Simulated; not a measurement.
Values are calculated unless marked as measured or tabulated.
All-electron atom: Pa V in [Rn] 5f1. Level of theory: scalar-relativistic Kohn-Sham, r2SCAN, spin-unpolarised, spherical densities, finite nucleus; meta-GGA in the generalised Kohn-Sham scheme; Fermi nuclear charge, rms radius 5.6995 fm (a radial shooting solver on a logarithmic mesh with Libxc functionals).

Local quantities along the radius. ELF = 1/(1 + alpha^2) is the electron localisation function; alpha = (tau - tau_W)/tau_unif compares the Pauli kinetic energy density with that of the uniform gas; r v_xc is r times the local exchange-correlation potential (hartree bohr, multiplicative part alone); 4 pi r^2 rho is in e/bohr; s = |grad rho|/(2 (3 pi^2)^(1/3) rho^(4/3)) is the reduced gradient. tau is taken from the large components.

r (bohr)    ELF    alpha   r v_xc  4 pi r^2 rho       s
0.001393  0.999  0.02493  -0.2154         31.84  0.8048
0.001903  0.999  0.03045  -0.2590         46.24  0.7225
0.0026    0.998  0.03953  -0.3123         64.82  0.6707
0.003552  0.997  0.05554  -0.3751         86.66  0.6465
0.004852  0.993  0.08637  -0.4463         108.7  0.6488
0.006576  0.978   0.1498  -0.5233         125.2  0.6757
0.008984  0.916   0.3021  -0.6083         131.0  0.7210
0.01227   0.692   0.6664  -0.6226         124.2  0.7433
0.01677   0.386    1.260  -0.5729         115.4  0.6291
0.02291   0.372    1.298  -0.6963         124.5  0.3744
0.03104   0.618   0.7861  -0.9190         155.8  0.2820
0.04241   0.744   0.5869   -1.065         178.3  0.3756
0.05794   0.550   0.9047   -1.059         158.9  0.4759
0.07916   0.353    1.353  -0.9872         141.2  0.3051
0.1073    0.619   0.7842   -1.421         166.4  0.2185
0.1466    0.657   0.7226   -1.486         153.4  0.4118
0.2002    0.302    1.519   -1.177         104.7  0.3470
0.2735    0.614   0.7924   -1.727         119.7  0.1717
0.3737    0.670   0.7024   -1.744         99.41  0.4327
0.5065    0.321    1.456   -1.379         49.11  0.5077
0.6919    0.593   0.8287   -1.586         37.05  0.3357
0.9452    0.536   0.9303   -1.431         23.28  0.5731
1.291     0.382    1.273   -1.284         11.97  0.5439
1.764     0.695   0.6623   -1.274         7.091  0.7017
2.391     0.603   0.8122  -0.9847         2.319   1.530
3.266     0.095    3.091  -0.1040        0.2535   4.451
4.462     0.001    37.07  -0.1263      0.007171   18.79

On this mesh the ELF has minima near r = 0.020, 0.079, 0.20, 0.51, 1.3 bohr, which separate the shells, and maxima near 0.042 (0.74), 0.13 (0.71), 0.32 (0.72), 0.81 (0.65), 2.1 (0.71).

Cost: the calculation behind this needed 0.15 s of wall time on one thread of Arm Neoverse V2. The host was shared with other jobs.
